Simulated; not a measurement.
Input file:

```yaml
crystal:
  periodic: [false, false, false]
  atoms:
    - { symbol: Ge, position_ang: [0.0, 0.0, 0.0] }
    - { symbol: O, position_ang: [0.0, 0.0, 2.12] }
    - { symbol: H, position_ang: [-0.9095, -0.2814, 2.4571] }
    - { symbol: F, position_ang: [1.5842, 0.0, -0.5594] }
    - { symbol: F, position_ang: [-0.7913, 1.3709, -0.5594] }
    - { symbol: F, position_ang: [-0.7913, -1.3709, -0.5594] }
    - { symbol: Br, position_ang: [1.4092, -2.1399, 0.8514] }
    - { symbol: H, position_ang: [0.687, -1.0433, 2.0012] }
basis:
  gaussian: { orbitals: def2-SVP }
hamiltonian:
  xc: { name: BHLYP }
  dispersion: d4
relax:
  f_tol: 0.15
  max_steps: 25
  restrain:
    - { distance: [0, 6], at: 2.4, k: 30.0 }
    - { distance: [7, 1], at: 1.01, k: 30.0 }
    - { distance: [0, 1], at: 2.97, k: 30.0 }
    - { distance: [7, 6], at: 2.75, k: 30.0 }
```

Launched with:

```bash
$ dft run input.yaml --threads 4 --pin off --max-ram 5120MiB --backend cpu --events-out ev --progress --plain --runs-dir out
```

Hardware: 4 threads of Arm Neoverse V1, with other jobs on the host.

Question: Roughly how long does this run take, and how much memory?

Answer: 73 s, with a peak of 0.4 GiB, for 25 ionic steps.
